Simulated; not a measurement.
A set of 12 reactions (substitution), with CCSD(T)/CBS values in kJ/mol:

```json
{"reaction": "`C=CCC(F)S` + HCl → `C=CCC(F)Cl` + H₂S", "ΔE": "6.2"}
{"reaction": "`B[SiH](C)CF` + `CBN` → `CBNCF` + `B[SiH2]C`", "ΔE": "17.1"}
{"reaction": "`CCOCN` + H–F → `NCOCF` + CH₄", "ΔE": "13.9"}
{"reaction": "`[CH3][GeH2][CH]=O` + `N=C(N)O` → `N/C(O)=N\\C=O` + `[CH3][GeH3]`", "ΔE": "-78.9"}
{"reaction": "`N#CCOCF` + `C[SeH]` → `C[Se]C#N` + `COCF`", "ΔE": "-4.5"}
{"reaction": "`[CH3][Sb]([CH3])[SiH3]` + `NB(F)[SiH3]` → `CNB(F)[SiH3]` + `[CH3][SbH][SiH3]`", "ΔE": "58.3"}
{"reaction": "`C/C=C(/C)F` + `CB(F)[SeH]` → `C[Se]B(C)F` + `C=C(C)F`", "ΔE": "12.5"}
{"reaction": "`BB(C)[SiH2]F` + `NC[SiH2]O` → `CO[SiH2]CN` + `BB[SiH2]F`", "ΔE": "99.7"}
{"reaction": "`CO[SiH](C)O` + H₂Se → `C[SeH]` + `C[SiH](O)O`", "ΔE": "-51.8"}
{"reaction": "`C=C[SiH2]N[SiH2]O` + `C[SiH2]O` → `C=CO[SiH2]C` + `O[SiH2]N[SiH3]`", "ΔE": "66.8"}
{"reaction": "`F/C=C(\\F)CF` + `[AlH2][SH]` → `FC[S][AlH2]` + `F/C=C/F`", "ΔE": "20.8"}
{"reaction": "`CCCCCCCCC` + `OB(S)Cl` → `COB(S)Cl` + `CCCCCCCC`", "ΔE": "41.7"}
```

Computed with an electronic-structure code on PBE0-D4/def2-TZVP structures; ΔE is electronic, products minus reactants. CCSD(T)/CBS adds triple-zeta CCSD(T) − MP2 to the extrapolated MP2 energy (def2 sets, frozen cores). This one scheme is used for every species. Double bonds are as drawn, so ΔE can hold a change between cis and trans. DFT in def2-TZVPP. B3LYP here is the variant with VWN-RPA as its local correlation; programs differ in this. Elements past krypton have def2 core potentials. For Ge, Sb, Se outer-core shells are correlated without core-valence functions, which leaves a few kJ/mol of doubt a bond. Scalar relativity is left out up to krypton. One conformer a species, not always the lowest. Close contacts that the SMILES don't draw, and that count in the energies: Al···F 2.00 Å in `FC[S][AlH2]`.

**Question.** Give the mean, mean absolute and largest difference (level minus CCSD(T)/CBS, kJ/mol) for: r2SCAN-D4, PBE0-D4, ωB97M-V, B2PLYP, r2SCAN, PBE0, B3LYP, HF/def2-TZVPP, MP2/def2-TZVPP, CCSD/def2-TZVPP, CCSD(T)/def2-TZVPP, HF/def2-QZVPP, HF/CBS(def2), CCSD/CBS(def2). (Estimate.)

**Answer.** The calculation gave: 
```
             level  mean  mean absolute  largest
         r2SCAN-D4  -4.1            5.9    -17.9
           PBE0-D4  -2.6            5.2    -16.6
           ωB97M-V  -2.4            3.9    -12.9
            B2PLYP  -4.2            5.2    -14.3
            r2SCAN  -4.5            6.2    -19.0
              PBE0  -3.5            6.3    -15.7
             B3LYP  -5.8            8.3    -21.6
     HF/def2-TZVPP  -6.3           13.7    -22.8
    MP2/def2-TZVPP  -0.3            3.0     -5.8
   CCSD/def2-TZVPP  -1.1            3.7      6.6
CCSD(T)/def2-TZVPP  -1.5            2.2     -5.2
     HF/def2-QZVPP  -6.3           13.6    -23.5
      HF/CBS(def2)  -6.3           13.6    -23.6
    CCSD/CBS(def2)   0.4            1.6      3.9
```

The largest T1 diagnostic in the set is 0.016, for `N/C(O)=N\C=O` (customary mark 0.02).

CCSD(T)/CBS is a level of theory with its own doubt, and the functionals carry their triple-zeta basis error, so these figures describe this set and don't rank the functionals.

Wall-clock times of runs on species here (2 to 29 atoms): PBE0-D4/def2-TZVPP single point (47 runs), 0.15 to 23 s each on 2 to 6 threads, plus one NVIDIA H100 GPU for 6 of the runs; B97M-V/def2-TZVPP single point (32 runs), 0.45 to 20 s each on 2 to 6 threads, plus one NVIDIA H100 GPU for one of the runs; CCSD(T)/def2-QZVPP single point (8 runs), 0.75 to 59 s each on 2 threads, plus one NVIDIA H100 GPU for 2 of the runs; MP2/def2-QZVPP single point (39 runs), 4.3 to 54 s each on 2 to 6 threads, plus one NVIDIA H100 GPU for 6 of the runs; PBE0-D4/def2-TZVP relaxation (47 runs), 0.6 to 79 s each on 2 to 6 threads, plus one NVIDIA H100 GPU for 7 of the runs; PBE0-D4/def2-TZVP vibrational analysis (31 runs), 1.2 s to 6.4 min each on 2 to 4 threads. They ran on various AMD EPYC, Arm Neoverse and Intel Xeon processors (where recorded). Some hosts and some GPUs were shared, so the times are rough. The program was a development build.
